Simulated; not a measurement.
Consider the redistribution: `O[CH2][Al]([F])[Cl]` + `N/C(O)=N\[SiH3]` → `[NH2][Al]([F])[Cl]` + `OC/C(O)=N\[SiH3]`.

Gas-phase electronic energies from the program, PBE0-D4/def2-TZVP geometries. CBS: MP2 limit from def2 TZ/QZ plus the TZ coupled-cluster correction, frozen cores. Double bonds are as drawn, so ΔE can hold a change between cis and trans. Functionals use def2-TZVPP. B3LYP here is the variant with VWN-RPA as its local correlation; programs differ in this. One conformer a species, not always the lowest.

`O[CH2][Al]([F])[Cl]`:

Z-matrix (Å, degrees):
```
C
Al 1 1.960
O 1 1.423 2 112.8
H 1 1.095 2 108.8 3 118.0
H 1 1.100 2 111.5 3 -126.4
Cl 2 2.090 1 118.1 3 22.9
F 2 1.643 1 123.6 3 -158.5
H 3 0.960 1 109.3 2 -48.5
```

`N/C(O)=N\[SiH3]`:

Cartesian coordinates in Å:
```
N -1.384 0.650 -0.520
C -0.039 0.817 -0.546
O 0.283 1.901 -1.278
N 0.859 0.126 0.023
Si 0.713 -1.271 0.989
H -1.747 -0.211 -0.154
H -1.948 1.171 -1.167
H 1.245 1.964 -1.227
H -0.670 -1.859 0.973
H 1.644 -2.321 0.501
H 1.043 -0.967 2.406
```

`[NH2][Al]([F])[Cl]`:

Cartesian coordinates in Å:
```
N -0.296 -0.103 0.950
Al 0.306 0.125 -0.673
F 1.742 0.882 -0.912
Cl -0.765 -0.547 -2.323
H 0.179 0.200 1.784
H -1.166 -0.557 1.174
```

`OC/C(O)=N\[SiH3]`:

Cartesian coordinates in Å:
```
O 1.061 -1.025 0.916
C 1.096 -0.924 -0.476
C 0.085 0.052 -1.029
O 0.165 0.067 -2.371
N -0.734 0.774 -0.412
Si -1.028 1.011 1.273
H 0.288 -1.532 1.179
H 2.092 -0.570 -0.756
H 0.954 -1.889 -0.979
H -0.486 0.715 -2.673
H -1.424 -0.246 1.976
H -2.189 1.932 1.374
H 0.121 1.635 1.977
```

(1) Is it downhill or uphill in electronic energy at CCSD(T)/CBS, and by how much? (Estimate.)

(2) What do these levels give: r2SCAN-D4, PBE0-D4, PBE, r2SCAN, PBE0, B3LYP, HF/def2-TZVPP, SCS-MP2/def2-TZVPP, CCSD/def2-TZVPP, MP2/def2-QZVPP, SCS-MP2/def2-QZVPP, CCSD/CBS(def2)? (Best estimate.)

Largest T1 diagnostic among the species: 0.013.

Answers

(1) The program gave: Downhill: ΔE = -1.09 eV.

(2) The program gave: r2SCAN-D4 -0.97, PBE0-D4 -0.90, PBE -0.82, r2SCAN -0.96, PBE0 -0.88, B3LYP -0.93, HF/def2-TZVPP -1.06, SCS-MP2/def2-TZVPP -1.11, CCSD/def2-TZVPP -1.10, MP2/def2-QZVPP -1.11, SCS-MP2/def2-QZVPP -1.11, CCSD/CBS(def2) -1.09 eV.

The D4 term adds −0.03 eV with B3LYP and −0.02 eV with PBE0; it sums over pairs of atoms, weighted by their polarisabilities, and B3LYP, whose exchange is more repulsive, gets the larger term. From PBE to PBE0 (25 % exact exchange), in def2-TZVPP and without D4, ΔE moves by −0.06 eV. In def2-TZVPP, CCSD(T) changes the Hartree–Fock value by −0.03 eV (the triples alone add +0.00 eV) and MP2 changes it by −0.05 eV.

Wall-clock times of runs on species here (6 to 13 atoms): PBE0-D4/def2-TZVPP single point (4 runs), 2.1 to 7 s each on 2 to 4 threads, plus one NVIDIA H100 GPU for one of the runs; MP2/def2-QZVPP single point (4 runs), 9 to 27 s each on 2 to 4 threads, plus one NVIDIA H100 GPU for one of the runs; PBE0-D4/def2-TZVP relaxation (4 runs), 14 to 80 s each on 2 to 4 threads, plus one NVIDIA H100 GPU for one of the runs; PBE0-D4/def2-TZVP vibrational analysis (2 runs), 56 s to 2.9 min each on 2 threads. They ran on AMD EPYC 7R13 or Arm Neoverse V1 (where recorded). Some hosts and some GPUs were shared, so the times are rough. The program was a development build.
